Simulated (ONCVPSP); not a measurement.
**Building the ONCV potential for Ac (PBE, scalar-relativistic).**

ONCVPSP 4.0.1 input, shortened (lines: element, Z, core and valence counts, functional; n l f; lmax; l rc ep ncon nbas qcut; lloc lpopt rc5 dvloc0; l nproj debl; icmod fcfact rcfact), PBE, scalar-relativistic:

```
  Ac 89.00   13    4        4      upf
    1    0    2.00
    2    0    2.00
    2    1    6.00
    3    0    2.00
    3    1    6.00
    3    2   10.00
    4    0    2.00
    4    1    6.00
    4    2   10.00
    4    3   14.00
    5    0    2.00
    5    1    6.00
    5    2   10.00
    6    0    2.00
    6    1    6.00
    6    2    1.00
    7    0    2.00
    3
    0    3.00    0.00    4    7    4.50
    1    2.40    0.00    4    8    5.20
    2    4.00    0.00    4    8    3.10
    3    4.35    0.14    4    7    2.70
    4    5    1.95    0.00
    0    2    1.50
    1    2    3.70
    2    2    2.80
    3    1    2.00
    3    3.75    1.45
```

In the f channel the program set the typed energies aside and used 0.001 Ha.

Poles of the logarithmic derivatives, all-electron (AE) and pseudo (PS). Narrow ghost or core levels that the grid stepped over were put in at their known energies. s: poles at -1.4, 1.4 (AE) and -1.4, 1.3, 1.8 (PS) Ha. p: poles at -0.1, 4.9 (AE) and -0.1, 4.7 (PS) Ha. d: poles at -2.9, 0.1, 1.6, 3.9 (AE) and 0.1, 1.6, 4.0 (PS) Ha. f: poles at 0.0, 0.9, 2.3, 4.4 (AE) and 0.0, 1.4, 2.3 (PS) Ha. Test radii: s 3.04, p 2.44, d 4.06, f 4.41 bohr.

* Cutoffs needed: 9.6 Ha and 12 Ha (the cutoffs (Ha) at which the residual kinetic energy of the hardest occupied pseudo-wave falls to 1 and 0.1 mHa per electron)
* Ghost test: no bound ghost flagged; GHOST(+) flagged for s at 40.9 eV, p at 161.1 eV
* Configuration tests: 1 of 4 tests not solved or not reliable
* rms error of d²Exc/dni dnj: 4.63 mHa without and 1.16 mHa with the model core

Cost: the ONCVPSP run behind this took 7.6 s of wall time on one thread (processor not recorded).
